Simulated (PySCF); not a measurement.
# Computed properties of C3H6BNO, SMILES N1=COB(C1)C

C3H6BNO, SMILES CB1CN=CO1. Coordinates come from a ωB97X-D3(BJ)/def2-SVP optimisation. This is a generated structure with no PubChem entry under its InChIKey; it may be hypothetical. One conformer was computed; it need not be the lowest. All values are computed for the isolated molecule unless a solvent is named; none is compared with measurement here.

**Structure.** All 30 harmonic modes at ωB97X-D3(BJ)/def2-SVP (PySCF) are real, so it is a minimum. With heavy atoms numbered as in [CH3:1][B:2]1[CH2:3][N:4]=[CH:5][O:6]1, the shortest bond between them is N4–C5 at 1.263 Å and the longest B2–C3 at 1.588 Å.

**Vibrations.** The strongest infrared lines (harmonic, unscaled, degenerate partners summed) lie at 1101 cm⁻¹ (139 km/mol, C 44 %, O 26 %, H 21 %, B 9 %), 1408 cm⁻¹ (129 km/mol, H 52 %, B 26 %, C 19 %), 1244 cm⁻¹ (115 km/mol, B 42 %, H 39 %, O 11 %). The softest mode is at 31 cm⁻¹ and the zero-point energy is 59.5 kcal/mol.

**Electronic structure.** ωB97X/def2-TZVP (PySCF) places the frontier levels at -10.18 and 1.89 eV, a gap of 12.07 eV, and gives a dipole moment of 1.61 D and a mean polarisability of 54.5 bohr³. PBE/def2-TZVP (PySCF) at the same geometry gives -6.21 and -1.46 eV, so its gap is 7.32 eV narrower. An orbital gap is neither the optical nor the fundamental gap.

**Excitations.** TDDFT-M06-2X/def2-SVPD (PySCF) has S1 at 5.59 eV (222 nm, f = 0.006, weak); the most intense of the 10 singlets computed lies at 6.97 eV (f = 0.09). T1 (TDA) is at 5.06 eV. TDDFT-PBE/def2-SVPD (PySCF) puts S1 at 4.88 eV. No vertical singlet excitation falls in the visible range (under 3.1 eV).

**NMR.** GIAO shifts at KT2/pcSseg-1 (PySCF) (non-relativistic, atoms alike by connectivity averaged): ¹³C from 1.1 to 155.0 ppm against TMS; ¹H from 1.2 to 7.4 ppm against TMS; ¹¹B at 46.5 ppm against BF3.
